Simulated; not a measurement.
Results of a calculation; reference values are marked as such.
Ionisation ladder of curium, from Cm I to Cm XXII. Each ion is in the ground configuration listed by NIST, and IE = E(next ion) - E(this ion). Code: a radial shooting solver on a logarithmic mesh with Libxc functionals. Model: Dirac Kohn-Sham, PBE, spin-unpolarised, spherical densities, finite nucleus; open shells fill j = l - 1/2 first; Fermi nuclear charge, rms radius 5.8153 fm.

species        configuration  E (hartree)  IE, Delta-SCF (eV)  -e(HOMO) (eV)   HOMO  <r> HOMO (bohr)  IE, NIST (eV)       kind  error (eV)
Cm I        [Rn] 5f7 6d1 7s2  -31339.5111               5.531          2.241  6d3/2             3.09          5.992       exp.      -0.461
Cm II           [Rn] 5f7 7s2  -31339.3078              10.854         10.474  7s1/2             3.49           12.4  semi-emp.      -1.546
Cm III              [Rn] 5f8  -31338.9090              22.530         15.848  5f7/2             1.30           20.1  semi-emp.      +2.430
Cm IV               [Rn] 5f7  -31338.0810              37.034         29.517  5f7/2             1.22           37.7  semi-emp.      -0.666
Cm V                [Rn] 5f6  -31336.7200              54.598         46.305  5f5/2             1.14             51     theory      +3.598
Cm VI               [Rn] 5f5  -31334.7136              71.955         63.090  5f5/2             1.10             69     theory      +2.855
Cm VII              [Rn] 5f4  -31332.0693              103.20         80.997  5f5/2             1.06             97     theory        +6.2
Cm VIII         [Hg] 5f5 6p4  -31328.2768              108.46         93.381  5f5/2             1.06            112     theory        -3.5
Cm IX           [Hg] 5f5 6p3  -31324.2911              122.83         109.27  5f5/2             1.05            128     theory        -5.2
Cm X            [Hg] 5f5 6p2  -31319.7772              135.80         125.63  5f5/2             1.03            144     theory        -8.2
Cm XI           [Hg] 5f4 6p2  -31314.7867              156.71         146.12  5f5/2             1.00            167     theory       -10.3
Cm XII          [Hg] 5f3 6p2  -31309.0277              178.42         167.44  5f5/2            0.980            190     theory       -11.6
Cm XIII         [Hg] 5f2 6p2  -31302.4708              200.90         189.54  5f5/2            0.958            213     theory       -12.1
Cm XIV          [Hg] 5f1 6p2  -31295.0880              231.00         212.38  5f5/2            0.937            235     theory        -4.0
Cm XV           [Hg] 5f1 6p1  -31286.5991              249.09         232.46  5f5/2            0.925            253     theory        -3.9
Cm XVI              [Hg] 5f1  -31277.4452              265.10         252.90  5f5/2            0.914            272     theory        -6.9
Cm XVII                 [Hg]  -31267.7030              316.57         306.72  6s1/2             1.14            311     theory        +5.6
Cm XVIII  [Xe] 4f14 5d10 6s1  -31256.0693              336.44         326.46  6s1/2             1.13            332     theory        +4.4
Cm XIX        [Xe] 4f14 5d10  -31243.7053              460.98         446.41  5d5/2            0.762            460     theory        +1.0
Cm XX          [Xe] 4f14 5d9  -31226.7645              490.42         475.63  5d5/2            0.755            489     theory        +1.4
Cm XXI         [Xe] 4f14 5d8  -31208.7418              520.27         505.28  5d5/2            0.747            518     theory        +2.3
Cm XXII        [Xe] 4f14 5d7  -31189.6221              550.53         535.34  5d5/2            0.740            550     theory        +0.5

Reference values: NIST Atomic Spectra Database (exp. = measured, semi-emp. = semi-empirical, theory = theoretical value adopted there). Errors are taken from the NIST values before rounding. The ionisation energy per charge of the ion left behind rises most, in proportion, at Cm III ([Rn] 5f8), from 5.427 to 7.510 eV. Against the entries that are not theoretical the mean signed error is -2.5 % and the largest -12.5 %. Spin polarisation and multiplet splitting are left out, so open shells lie too high by an amount that depends on their filling.

Beside tabulated values, note that spin-unpolarised runs miss the spin-polarisation part of the exchange energy of open shells.

Cost: 23 timed runs behind this took 0.14 to 0.2 s of wall time each (median 0.17 s), on one thread (processor not recorded).
